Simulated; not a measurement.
Harmonic frequencies (cm⁻¹) at PBE0-D4/def2-TZVP from the program: 12, 25, 86, 162, 378, 575, 726, 732, 955, 956, 982, 1133, 2224, 2224, 2225.

Each molecule was computed in one conformer, which needn't be the lowest.

Task: Which molecule is it?
A. `[SiH3]O[B]Br`•
B. `[SiH3][O][Al][Br]`•
C. `OB(O)[Te]`•
D. `C[Si](O)F`•

Result: B.

Wall times of runs on species here: PBE0-D4/def2-TZVP vibrational analysis (4 runs), 53 s to 2.1 min each. They ran on 4 threads of various Arm Neoverse and Intel Xeon processors. Shared hosts; development build.
